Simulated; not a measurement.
Reaction (formal exchange of groups at a B–C bond): `CCB(C)O` + `C=C=CCO` → `CCB(O)O` + `C=C=CCC`

Program: an electronic-structure code. Geometries: PBE0-D4/def2-TZVP. ΔE: electronic, gas phase. CBS: MP2 limit from def2 TZ/QZ plus the TZ coupled-cluster correction, frozen cores. Each species was taken in one conformer, which may not be the lowest.

```json
{"species": "`CCB(C)O`", "CCSD(T)/CBS(def2) energy (Eh)": "-219.62144"}
{"species": "`C=C=CCO`", "CCSD(T)/CBS(def2) energy (Eh)": "-230.92015"}
{"species": "`CCB(O)O`", "CCSD(T)/CBS(def2) energy (Eh)": "-255.58852"}
{"species": "`C=C=CCC`", "CCSD(T)/CBS(def2) energy (Eh)": "-195.01849"}
```

(1) Work out ΔE.

Largest T1 diagnostic among the species: 0.012.

## Answers

(1) ΔE = (-255.58852) + (-195.01849) − (-219.62144) − (-230.92015) = -0.06542 Eh = -171.8 kJ/mol.

From PBE to PBE0 (25 % exact exchange), in def2-TZVPP and without D4, ΔE moves by −5.6 kJ/mol. Leaving LDA and LC-ωPBE aside and taking each functional with its dispersion term where it has one, the values, not all of them listed here, spread over 13.3 kJ/mol, from PBE-QIDH to revPBE-D4. LDA lies −4.7 kJ/mol from PBE without D4.

Wall-clock times of runs on species here (11 to 14 atoms): revPBE-D4/def2-TZVPP single point (4 runs), 1.5 to 3.5 s each; CCSD(T)/def2-TZVPP single point (4 runs), 93 s to 4.1 min each. They ran on 4 threads of Arm Neoverse V2 or Intel Xeon at 2.5 GHz (where recorded). Some hosts were shared, and the program was a development build.
